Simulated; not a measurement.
The aim was a calculation of CNO (SMILES N#C[O]), doublet (typed; the unrestricted solution is spin-contaminated), at a GFN2-xTB geometry with CCSD/3-21G run with an electronic-structure code.

Input for the program:
Input:
```yaml
crystal:
  periodic: [false, false, false]
  atoms:
    - {symbol: O, position_ang: [-0.00000000, -0.00000000, -1.11938575]}
    - {symbol: C, position_ang: [0.00000000, 0.00000000, 0.04267568]}
    - {symbol: N, position_ang: [0.00000000, 0.00000000, 1.24271884]}
basis:
  gaussian:
    orbitals_basis: 3-21G.json
magnetization: {spin_polarized: true, initial_magnetization: 1}
correlation: {method: ccsd}
```
The basis file holds 3-21G in the JSON format of the Basis Set Exchange.

The log (banner, timings and long lists left out):

```
Error: YAML parse error: error: line 9 column 5: unknown field `orbitals_basis`, expected one of orbitals, fitting, final_grid, nuclear_model, ghost_atoms, point_charges, symmetry_tolerance_ang, pivot_positions_ang, initial_orbitals, maximum_overlap, occupation
  --> <input>:9:5
   |
 7 | basis:
 8 |   gaussian:
 9 |     orbitals_basis: 3-21G.json
   |     ^ unknown field `orbitals_basis`, expected one of orbitals, fitting, final_grid, nuclear_model, ghost_atoms, point_charges, symmetry_tolerance_ang, pivot_positions_ang, initial_orbitals, maximum_overlap, occupation
10 | magnetization: {spin_polarized: true, initial_magnetization: 1}
11 | correlation: {method: ccsd}
   |
```

Question: Find the mistake and give the fix.

Answer: A key is misspelt. The program stops before any SCF cycle: `Error: YAML parse error: error: line 9 column 5: unknown field 'orbitals_basis', expected one of orbitals, fitting, final_grid, nuclear_model, ghost_atoms, point_charges, symmetry_tolerance_ang, pivot_positions_ang, initial_orbitals, maximum_overlap, occupation`. Mend: orbitals.
```diff
   gaussian:
-    orbitals_basis: 3-21G.json
+    orbitals: 3-21G.json
 magnetization: {spin_polarized: true, initial_magnetization: 1}
```
The mended run converges to -166.47569 Eh.
